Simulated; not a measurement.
Geometry optimisation, DFT PBE, scalar-relativistic, plane waves, PAW.

Input file:

```yaml
crystal:
  lattice:
    - [8.1, 0.0, 0.0]
    - [0.0, 5.727565, 0.0]
    - [0.0, 0.0, 18.295674]
  atoms:
    - { symbol: Al, position: [0.25, 0.25, 0.0546577] }
    - { symbol: Al, position: [0.75, 0.25, 0.0546577] }
    - { symbol: Al, position: [0.25, 0.75, 0.0546577] }
    - { symbol: Al, position: [0.75, 0.75, 0.0546577] }
    - { symbol: Al, position: [0.0, 0.0, 0.1329217] }
    - { symbol: Al, position: [0.5, 0.0, 0.1329217] }
    - { symbol: Al, position: [0.0, 0.5, 0.1329217] }
    - { symbol: Al, position: [0.5, 0.5, 0.1329217] }
    - { symbol: Al, position: [0.25, 0.25, 0.2111856] }
    - { symbol: Al, position: [0.75, 0.25, 0.2111856] }
    - { symbol: Al, position: [0.25, 0.75, 0.2111856] }
    - { symbol: Al, position: [0.75, 0.75, 0.2111856] }
    - { symbol: Al, position: [0.0, 0.0, 0.2894495] }
    - { symbol: Al, position: [0.5, 0.0, 0.2894495] }
    - { symbol: Al, position: [0.0, 0.5, 0.2894495] }
    - { symbol: Al, position: [0.5, 0.5, 0.2894495] }
    - { symbol: Hf, position: [0.2498247, 0.7513402, 0.5069873] }
    - { symbol: Cl, position: [0.0181536, 0.5549775, 0.4647609] }
    - { symbol: Cl, position: [0.4856871, 0.5659093, 0.4647609] }
    - { symbol: Cl, position: [0.2453879, 1.1329255, 0.4647609] }
    - { symbol: Cl, position: [0.2498247, 0.7513402, 0.6337932] }
basis:
  ecutwfc: 420.0
kpoints:
  mp_grid: { grid: [2, 3, 1] }
hamiltonian:
  xc: pbe
  pseudopotentials: { kind: paw, paw: { folder: soft_1 } }
scf:
  occupations: { method: gaussian, width: 0.1 }
  lower_state_search: "off"
relax:
  f_tol: 0.03
  max_steps: 60
  adjacent_minimum: "off"
  constraints: [{ sites: [0, 1, 2, 3] }]
output:
  write_density: true
  write_potential: true
  elf: true
  volumetric_format: npy
```

Run as:

```bash
$ dft run input.yaml --threads 2 --pin off --max-ram 5120MiB --backend cpu --events-out ev --progress --plain --runs-dir out
```

Where does it end, and by what steps?

The run converged. The force dipped under the threshold on the way, but the program's further checks kept it going. Limits of this set-up: coarse k mesh, slab without dipole correction, no dispersion correction for a molecule that may bind weakly. After 18 steps the energy has fallen by 0.722 eV; Cl19 moved furthest, 2.16 Å.

```
step  energy less start (eV)  largest force component (eV/Å)  accepted
   0                  0.0000                           0.860       yes
   1                 -0.3980                           0.504       yes
   2                 -0.5210                           0.200       yes
   3                 -0.5509                           0.031       yes
   4                 -0.5630                           0.042       yes
   5                 -0.5674                           0.069       yes
   6                 -0.5776                           0.068       yes
   7                 -0.5906                           0.085       yes
   8                 -0.6067                           0.099       yes
   9                 -0.6255                           0.124       yes
  10                 -0.6451                           0.151       yes
  11                 -0.6776                           0.218       yes
  12                 -0.7036                           0.107       yes
  13                 -0.7059                           0.177       yes
  14                 -0.7208                           0.028       yes
  15                 -0.7208                           0.029       yes
  16                 -0.7213                           0.034       yes
  17                 -0.7216                           0.004       yes
  18                 -0.7216                           0.004       yes
```

```xyz
21
Lattice="8.1000 0.0000 0.0000 0.0000 5.7276 0.0000 0.0000 0.0000 18.2957" Properties=species:S:1:pos:R:3
Al 2.025 1.432 1.000
Al 6.075 1.432 1.000
Al 2.025 4.296 1.000
Al 6.075 4.296 1.000
Al -0.001 0.000 2.280
Al 4.051 0.000 2.280
Al 0.001 2.863 2.282
Al 4.049 2.863 2.282
Al 2.025 1.432 3.717
Al 6.075 1.432 3.717
Al 2.025 4.294 3.718
Al 6.075 4.295 3.717
Al -0.001 0.000 4.997
Al 4.050 0.000 4.997
Al -0.001 2.863 4.999
Al 4.051 2.863 4.999
Hf 2.024 4.157 10.637
Cl 0.121 2.840 10.615
Cl 3.926 2.840 10.622
Cl 2.027 5.496 8.749
Cl 2.020 5.459 12.549
```

Run time: 3.5 min on 2 threads of Arm Neoverse V2, on a shared host, peak memory 1.1 GiB.
